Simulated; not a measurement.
A set of 12 reactions (redistribution), with CCSD(T)/CBS values in kJ/mol:

```
                                                                                                             reaction     ΔE
                          `CO[SiH2][O][GeH3]` + `[OH][GeH2][SiH](O)Cl` → `Cl[SiH2][O][GeH3]` + `CO[SiH](O)[GeH2][OH]`   -6.2
                  `[Cl][Ti]([Cl])([Cl])[Br]` + `[F][Ga]([Cl])[Cl]` → `[Cl][Ti]([Cl])([Cl])[Cl]` + `[F][Ga]([Cl])[Br]`   -7.6
                                                                        `OB(O)CF` + `[SiH]Cl` → `OB(Cl)CF` + `O[SiH]`   33.7
                                      `[BH2][GaH2]` + `[CH3][AlH][O][SiH2]C` → `[BH2][AlH][O][SiH2]C` + `[CH3][GaH2]`   30.8
                                                    `N#[C][AlH][Cl]` + `FB(Cl)CCl` → `Cl[CH2][AlH][Cl]` + `N#CB(F)Cl`   29.8
                                    `C[N]([GeH3])[SiH2]F` + `[F][InH][SiH3]` → `[F][InH][GeH3]` + `CN([SiH3])[SiH2]F`  -64.6
                                                            `S[Si]S` + `N[SiH2]S[SiH3]` → `N[Si]S` + `[SiH3]S[SiH2]S`  -10.2
                                              `O[SiH](Cl)[SiH2]F` + `B[SiH](N)F` → `O[SiH](F)[SiH2]F` + `B[SiH](N)Cl`    5.1
                                                      `B[Si](O)(F)Cl` + `COC[SiH2]P` → `B[Si](O)(F)OC` + `P[SiH2]CCl`  -30.1
                                                   `C[SiH2][AsH2]` + `[OH][AlH][OH]` → `C[SiH2][AlH][OH]` + `O[AsH2]`  211.1
`[CH3][Ga]([CH3])[NH2]` + `[SiH3][O][Hf]([Cl])([Cl])[Cl]` → `[CH3][Ga]([CH3])[O][SiH3]` + `[NH2][Hf]([Cl])([Cl])[Cl]`   54.0
                                                                  `O=C[TeH]` + `[SiH3]OCS` → `SC[TeH]` + `O=CO[SiH3]`  -84.8
```

Program: an electronic-structure code. Geometries: PBE0-D4/def2-TZVP. ΔE: electronic, gas phase. CCSD(T)/CBS adds triple-zeta CCSD(T) − MP2 to the extrapolated MP2 energy (def2 sets, frozen cores). This one scheme is used for every species. Functionals use def2-TZVPP. B3LYP here is the variant with VWN-RPA as its local correlation; programs differ in this. Elements past krypton have def2 core potentials. For As, Br, Ga, Ge, Hf, In, Te, Ti outer-core shells are correlated without core-valence functions, which leaves a few kJ/mol of doubt a bond. Scalar relativity is left out up to krypton. One conformer a species, not always the lowest. Close contacts that the SMILES don't draw, and that count in the energies: Al···Cl 2.46 Å in `Cl[CH2][AlH][Cl]`; Cl···B 2.18 Å in `B[SiH](N)Cl`.

(1) Give the mean, mean absolute and largest difference (level minus CCSD(T)/CBS, kJ/mol) for: r2SCAN-D4, PBE0-D4, B3LYP-D4, PBE, PBE0, HF/def2-TZVPP, MP2/def2-TZVPP, SCS-MP2/def2-TZVPP, CCSD/def2-TZVPP, CCSD(T)/def2-TZVPP, HF/def2-QZVPP, MP2/def2-QZVPP, HF/CBS(def2), CCSD/CBS(def2). (Best estimate.)

The largest T1 diagnostic in the set is 0.025, for `[Cl][Ti]([Cl])([Cl])[Cl]` (customary mark 0.02).

CCSD(T)/CBS is a level of theory with its own doubt, and the functionals carry their triple-zeta basis error, so these figures describe this set and don't rank the functionals.

## Answers

(1) The program gave:
| level | mean | mean absolute | largest |
| --- | --- | --- | --- |
| r2SCAN-D4 | -0.5 | 5.7 | -13.2 |
| PBE0-D4 | -1.5 | 5.5 | -12.9 |
| B3LYP-D4 | 0.0 | 4.0 | 12.4 |
| PBE | -1.6 | 9.2 | -22.5 |
| PBE0 | -1.1 | 5.8 | -13.9 |
| HF/def2-TZVPP | 3.4 | 8.4 | 38.7 |
| MP2/def2-TZVPP | -0.2 | 2.9 | 9.1 |
| SCS-MP2/def2-TZVPP | 0.0 | 1.8 | -4.1 |
| CCSD/def2-TZVPP | 0.3 | 2.1 | 6.1 |
| CCSD(T)/def2-TZVPP | -0.3 | 1.6 | -5.1 |
| HF/def2-QZVPP | 3.3 | 8.3 | 39.2 |
| MP2/def2-QZVPP | -0.1 | 3.0 | 11.9 |
| HF/CBS(def2) | 3.3 | 8.3 | 39.3 |
| CCSD/CBS(def2) | 0.6 | 1.7 | 7.3 |

Wall times of runs on species here (3 to 14 atoms): PBE0-D4/def2-TZVPP single point (48 runs), 0.3 to 11 s each on 2 to 4 threads, plus one NVIDIA H100 GPU for 5 of the runs; B3LYP-D4/def2-TZVPP single point (48 runs), 0.4 to 12 s each on 2 to 4 threads, plus one NVIDIA H100 GPU for 5 of the runs; CCSD(T)/def2-QZVPP single point (9 runs), 4.2 s to 11 min each on 2 to 4 threads, plus one NVIDIA H100 GPU for 4 of the runs; MP2/def2-QZVPP single point (39 runs), 4.8 to 38 s each on 2 to 4 threads, plus one NVIDIA H100 GPU for 6 of the runs; CCSD(T)/def2-TZVPP single point (48 runs), 1 s to 7 min each on 2 to 4 threads, plus one NVIDIA H100 GPU for 9 of the runs; PBE0-D4/def2-TZVP vibrational analysis (39 runs), 6 s to 7.6 min each on 2 to 4 threads, plus one NVIDIA H100 GPU for 3 of the runs. They ran on various AMD EPYC, Arm Neoverse and Intel Xeon processors (where recorded). Some hosts and some GPUs were shared with other jobs. The program was a development build.
